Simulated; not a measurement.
Consider the redistribution: `CNBOCF` + `[CH3][GaH][Cl]` → `CNBCl` + `[CH3][GaH][O]CF`.

Gas-phase electronic energies from the program, PBE0-D4/def2-TZVP geometries. CCSD(T)/CBS is the MP2 limit (def2-TZVPP, def2-QZVPP) plus CCSD(T) − MP2 in def2-TZVPP, frozen cores. DFT in def2-TZVPP. B3LYP here is the variant with VWN-RPA as its local correlation; programs differ in this. For Ga outer-core shells are correlated without core-valence functions, which leaves a few kJ/mol of doubt a bond. Scalar relativity is left out up to krypton. Each species was taken in one conformer, which may not be the lowest.

```json
{"level": "PBE-D4", "ΔE (kJ/mol)": "69.3", "difference from CCSD(T)/CBS": "-4.4"}
{"level": "r2SCAN-D4", "ΔE (kJ/mol)": "74.0", "difference from CCSD(T)/CBS": "0.3"}
{"level": "PBE0-D4", "ΔE (kJ/mol)": "76.0", "difference from CCSD(T)/CBS": "2.3"}
{"level": "B3LYP-D4", "ΔE (kJ/mol)": "75.3", "difference from CCSD(T)/CBS": "1.6"}
{"level": "ωB97X-V", "ΔE (kJ/mol)": "74.4", "difference from CCSD(T)/CBS": "0.7"}
{"level": "ωB97M-V", "ΔE (kJ/mol)": "76.5", "difference from CCSD(T)/CBS": "2.8"}
{"level": "B2PLYP", "ΔE (kJ/mol)": "73.9", "difference from CCSD(T)/CBS": "0.2"}
{"level": "PBE", "ΔE (kJ/mol)": "70.1", "difference from CCSD(T)/CBS": "-3.6"}
{"level": "r2SCAN", "ΔE (kJ/mol)": "74.1", "difference from CCSD(T)/CBS": "0.4"}
{"level": "PBE0", "ΔE (kJ/mol)": "76.7", "difference from CCSD(T)/CBS": "3.0"}
{"level": "B3LYP", "ΔE (kJ/mol)": "76.8", "difference from CCSD(T)/CBS": "3.1"}
{"level": "HF/def2-TZVPP", "ΔE (kJ/mol)": "91.0", "difference from CCSD(T)/CBS": "17.3"}
{"level": "MP2/def2-TZVPP", "ΔE (kJ/mol)": "68.9", "difference from CCSD(T)/CBS": "-4.8"}
{"level": "SCS-MP2/def2-TZVPP", "ΔE (kJ/mol)": "70.0", "difference from CCSD(T)/CBS": "-3.7"}
{"level": "CCSD/def2-TZVPP", "ΔE (kJ/mol)": "74.6", "difference from CCSD(T)/CBS": "0.9"}
{"level": "CCSD(T)/def2-TZVPP", "ΔE (kJ/mol)": "71.9", "difference from CCSD(T)/CBS": "-1.8"}
{"level": "HF/def2-QZVPP", "ΔE (kJ/mol)": "91.0", "difference from CCSD(T)/CBS": "17.3"}
{"level": "MP2/def2-QZVPP", "ΔE (kJ/mol)": "69.9", "difference from CCSD(T)/CBS": "-3.8"}
{"level": "SCS-MP2/def2-QZVPP", "ΔE (kJ/mol)": "71.2", "difference from CCSD(T)/CBS": "-2.5"}
{"level": "HF/CBS(def2)", "ΔE (kJ/mol)": "91.0", "difference from CCSD(T)/CBS": "17.3"}
{"level": "MP2/CBS(def2)", "ΔE (kJ/mol)": "70.7", "difference from CCSD(T)/CBS": "-3.0"}
{"level": "CCSD/CBS(def2)", "ΔE (kJ/mol)": "76.4", "difference from CCSD(T)/CBS": "2.7"}
{"level": "CCSD(T)/CBS", "ΔE (kJ/mol)": "73.7", "difference from CCSD(T)/CBS": "0"}
```

Largest T1 diagnostic among the species: 0.013.

From PBE to PBE0 (25 % exact exchange), in def2-TZVPP and without D4, ΔE moves by +6.6 kJ/mol. In def2-TZVPP, CCSD(T) changes the Hartree–Fock value by −19.1 kJ/mol (the triples alone add −2.7 kJ/mol) and MP2 changes it by −22.1 kJ/mol.

CCSD(T)/CBS has its own doubt, a few kJ/mol and more with outer-core shells, so smaller differences from it don't rank the levels.

Wall-clock times of runs on species here (7 to 13 atoms): PBE-D4/def2-TZVPP single point (4 runs), 1.8 to 3.2 s each; B3LYP-D4/def2-TZVPP single point (4 runs), 3.2 to 6 s each; wB97X-V/def2-TZVPP single point (4 runs), 4.2 to 11 s each; wB97M-V/def2-TZVPP single point (4 runs), 6 to 14 s each; MP2/def2-QZVPP single point (4 runs), 15 to 36 s each; CCSD(T)/def2-TZVPP single point (4 runs), 43 s to 5.2 min each. They ran on 2 to 4 threads of Arm Neoverse V1 or Intel Xeon 6975P-C (where recorded). Some hosts were shared with other jobs. The program was a development build.
